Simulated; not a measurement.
Ra LIII, configuration [Kr]. Method: Dirac Kohn-Sham, PBE, spin-unpolarised, spherical densities, finite nucleus; Fermi nuclear charge, rms radius 5.7211 fm; computed with a radial shooting solver on a logarithmic mesh with Libxc functionals.

Spin-orbit splittings of the eigenvalues, e(l+1/2) - e(l-1/2), with zeta = 2 splitting/(2l+1) and mean radii in bohr:

2p: occ. 6; splitting (eV) 3080; zeta (eV) 2053; <r> j=l-1/2 0.04916; <r> j=l+1/2 0.05881
3p: occ. 6; splitting (eV) 725.0; zeta (eV) 483.3; <r> j=l-1/2 0.1458; <r> j=l+1/2 0.1623
3d: occ. 10; splitting (eV) 152.2; zeta (eV) 60.88; <r> j=l-1/2 0.1400; <r> j=l+1/2 0.1449
4p: occ. 6; splitting (eV) 241.1; zeta (eV) 160.7; <r> j=l-1/2 0.3063; <r> j=l+1/2 0.3302

Timing: the calculation behind this took 0.12 s (wall time) on one thread (processor not recorded).
